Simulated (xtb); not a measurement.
F6Ru, triplet, geometry from GFN2-xTB (such geometries of metal compounds can be far from the true shape).

The xtb input:
```
$ xtb coord --gfn 2 --uhf 2 --json

# file coord
$coord
      0.0000000000      -0.0000000000       0.0000000000  ru
      2.1022233896      -0.8483048793      -2.6432670024  f
     -2.1022233896       0.8483048793       2.6432670024  f
     -2.1916494250       1.5278915330      -2.2333931727  f
     -1.7038645683      -3.0119347681      -0.3884832638  f
      1.7038645683       3.0119347681       0.3884832638  f
      2.1916494250      -1.5278915330       2.2333931727  f
$end
```

Task: Predict the dipole moment from GFN2-xTB in xtb.

Result: 0.00 D

Task: What partial charges in atom order does GFN2-xTB give?

Result: Ru1 0.69, F2 -0.12, F3 -0.12, F4 -0.12, F5 -0.12, F6 -0.12, F7 -0.12

Task: Predict the total energy from GFN2-xTB.

Result: -31.570110 Ha
